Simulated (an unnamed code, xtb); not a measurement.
One start relaxed at several levels (xtb for GFN2-xTB, else the unnamed code in def2-TZVP; the unnamed code runs restricted): C2H10Ge2 (intended: SMILES [GeH3][CH2][CH2][GeH3]), every atom displaced at random, sigma 0.10 A.

```xyz
14

Ge    -0.0947     1.1387    -2.1780
C     -0.5743    -0.0672    -0.6686
C      0.4543    -0.1106     0.4605
Ge     0.2759    -1.1957     1.8808
H     -1.2334     1.1848    -3.0252
H      1.3909     1.0317    -2.3415
H      0.0153     2.8568    -1.4547
H     -1.4464     0.2007    -0.2279
H     -0.4324    -0.8620    -0.9452
H      1.5417    -0.4071     0.2359
H      0.3654     0.9910     1.1398
H     -1.2067    -0.8796     2.4605
H      0.9442    -1.2426     3.3104
H      0.0006    -2.6389     1.3533
```
Charge 0, spin multiplicity 1.

Bonds are judged by distance (1.2 times the sum of covalent radii, 1.32 for bridging hydrogen, 1.5 where pieces are held stiffly; atoms across a flat four-ring of two O, N, S or halogen bridges, and doubly bridged s-block atoms, are not joined).

```tsv
level	first stationary point	lowering from it (kcal/mol)	final structure	point group	C–C bonds (Å)	C–Ge bonds (Å)	C–H bonds (Å)	lowest mode (cm⁻¹)	rough cost (core-s, shared machine)
GFN2-xTB	minimum	0.0	same bonds	C2h	1.524	1.973	1.093	68	-
PBE	minimum	0.0	same bonds	C2h	1.532	1.983	1.101	71	600
PBE0	minimum	0.0	same bonds	C2h	1.525	1.966	1.094	72	1000
```

GFN2-xTB: Another start of this set ends 12.6 kcal/mol lower at this level (C[CH2][GeH2][GeH3]; C1).
PBE: Another start of this set ends 13.8 kcal/mol lower at this level (C[CH2][GeH2][GeH3]; Cs).
PBE0: Another start of this set ends 13.6 kcal/mol lower at this level (C[CH2][GeH2][GeH3]; Cs).
